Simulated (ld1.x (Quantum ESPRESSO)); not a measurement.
# Pseudopotential generation for Hg (Z = 80): ultrasoft, PBEsol, scalar-relativistic.

```
Element                 : Hg (Z = 80)
Generator               : ld1.x (Quantum ESPRESSO) 7.5
Type                    : ultrasoft
Functional              : PBEsol
Relativity              : scalar-relativistic
Frozen core             : [Xe] 4f14
Valence charge          : 12
Reference configuration : 5d10 6s0.5 6p0 (charge +1.5)
Partial waves           : 6s (bound): rcut 1.60, rcutus 1.75 bohr; 6s channel at 0.5 Ry: rcut 1.60, rcutus 1.75 bohr; 6p (bound, empty): rcut 2.65, rcutus 3.25 bohr; 6p channel at 2 Ry: rcut 2.65, rcutus 3.25 bohr; 5d (bound): rcut 1.35, rcutus 1.60 bohr; 5d channel at -1.4 Ry: rcut 1.35, rcutus 1.60 bohr
Local potential         : all-electron potential smoothed inside 1.90 bohr (lloc = -1)
Core correction         : a·sin(br)/r model core inside 1.25 bohr
Augmentation charge     : built from norm-conserving waves at rcut, not smoothed further
```

All-electron outer shells of the reference configuration (PBEsol, scalar-relativistic, ld1.x):

```tsv
shell	level (eV)	outermost node (bohr)	outermost maximum (bohr)
5p	-80.62	0.51	0.93
5d	-23.74	0.55	1.17
6s	-18.99	1.07	2.10
6p	-10.97	1.26	2.73
```

(1) Does this generation succeed?

## Answers

(1) No. ld1.x (Quantum ESPRESSO) 7.5 stopped with "run_pseudo: Errors in PS-KS equation": the pseudo-atom solver did not find the valence states with the expected number of nodes, which is the usual sign of a ghost state. Before that it printed "Warning: n=1, l=0 expected 0 nodes, found 1".

The calculation behind this lasted 0.6 s of wall time on one thread (processor not recorded).
